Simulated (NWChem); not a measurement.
|  | SMILES | formula | geometry optimised at |
|---|---|---|---|
| A | [Hf]([F])([F])([F])[NH2] | HfNH2F3 | PBE0/def2-SVP |
| B | [SH][Pb][Cl] | PbHSCl, singlet | PBE-D3(BJ)/def2-SVP |
| C | FC(C=O)(F)C | C3H4F2O | PBE-D3(BJ)/def2-SVP |
| D | O[SiH]1O[SiH2]O1 | Si2H4O3 | B3LYP/6-31G* (spherical d) |

**Question.** Rank by dipole moment, lowest first, as NWChem gives it at TPSSh/def2-SVP; def2 core potentials past Kr. Flexible species stand in one conformer each, which need not be the lowest.

**Answer.** C (0.80 D), D (1.38 D), A (2.52 D), B (4.76 D)
